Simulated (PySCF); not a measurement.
## NMR parameters of Ru(C5H4Me)(CO)2(OH)

Ru(C5H4Me)(CO)2(OH), C8H8O3Ru, point group C1.

Geometry (Å), atoms numbered from 1 in this order:
```xyz
20

Ru    0.512   -0.035   -0.814
C    -0.770    0.049    1.061
C    -2.257    0.174    1.107
C    -0.015   -1.154    1.097
C     1.372   -0.852    1.106
C     1.495    0.581    1.083
C     0.187    1.132    1.052
H    -2.596    1.087    0.596
H    -2.614    0.219    2.148
H    -2.736   -0.686    0.620
H    -0.437   -2.155    1.019
H     2.188   -1.572    1.137
H     2.426    1.145    1.108
H    -0.059    2.193    1.054
C     2.019    0.136   -1.883
O     2.982    0.270   -2.491
C    -0.489    1.057   -1.925
O    -1.130    1.767   -2.560
O    -0.122   -1.723   -1.731
H    -0.094   -1.619   -2.687
```

GIAO calculations in PySCF on the PBE0-D3(BJ)/def2-SVP structure: isolated species, scalar relativity only through the core potential, equivalent atoms averaged; basis pcSseg-1 (def2-TZVP on Ru).

(1) Give the isotropic shieldings (ppm) with KT2, PBE0.

(2) And the chemical shifts, against references computed in the same way?

(3) Which part of the shielding of O16/O18 depends on the functional?

Results:

(1) 
```csv
atoms,environment,KT2,PBE0
O16/O18,oxygen bonded to C,-61.8,-82.2
O19,"oxygen bonded to Ru, H",493.0,561.8
C15/C17,"carbon bonded to O, Ru",-15.6,-41.3
C2,"carbon bonded to 3 C, Ru",83.5,80.6
C4/C7,"carbon bonded to 2 C, Ru, H",84.1,78.1
C5/C6,"carbon bonded to 2 C, Ru, H",102.4,98.4
C3,"carbon bonded to C, 3 H",168.1,169.9
H12/H13,"hydrogen on a carbon bonded to 2 C, Ru",26.28,26.34
H11/H14,"hydrogen on a carbon bonded to 2 C, Ru",26.39,26.37
H8/H9/H10,hydrogen on a carbon bonded to C,28.87,28.99
H20,hydrogen on an oxygen bonded to Ru,35.67,36.99
HOMO–LUMO gap (eV),–,2.52,4.85
```

(2) 
```tsv
atoms	nucleus, reference	KT2	PBE0
O16/O18	17O, H2O	392.4	416.7
O19	17O, H2O	-162.4	-227.2
C15/C17	13C, TMS	198.8	225.7
C2	13C, TMS	99.7	103.8
C4/C7	13C, TMS	99.1	106.3
C5/C6	13C, TMS	80.8	86.0
C3	13C, TMS	15.2	14.6
H12/H13	1H, TMS	4.90	4.92
H11/H14	1H, TMS	4.79	4.90
H8/H9/H10	1H, TMS	2.31	2.28
H20	1H, TMS	-4.49	-5.72
```

(3) Diamagnetic: KT2 404, PBE0 402 ppm; paramagnetic: KT2 -466, PBE0 -484 ppm. The diamagnetic part, set mainly by inner electrons, hardly moves; the paramagnetic part goes with low-lying magnetically allowed excitations and carries the spread.

Ru is described by an effective core potential, so it has no shielding of its own here; spin–orbit effects on the atoms bonded to it, which can be large, are absent, and the values of these neighbours are rough. The averaged C atoms aren't alike in the static structure (σ from 66 to 102 ppm); the average presumes fast exchange among these sites. Unscaled 17O shifts of doubly bonded oxygen tend to come out too high, by tens of ppm or more. Experimental scales use liquid or dissolved standards, which lie at an offset from isolated H2O (liquid H2O: subtract about 36 ppm).

Wall times with 20 atoms in the input: PBE0/pcSseg-1 Ru:def2-TZVP NMR shielding, 1.7 min; KT2/pcSseg-1 Ru:def2-TZVP NMR shielding, 1.7 min. They ran on one thread of Arm Neoverse V2. Each time covers all that its run computed. The hosts were shared with other jobs, which can slow a run.
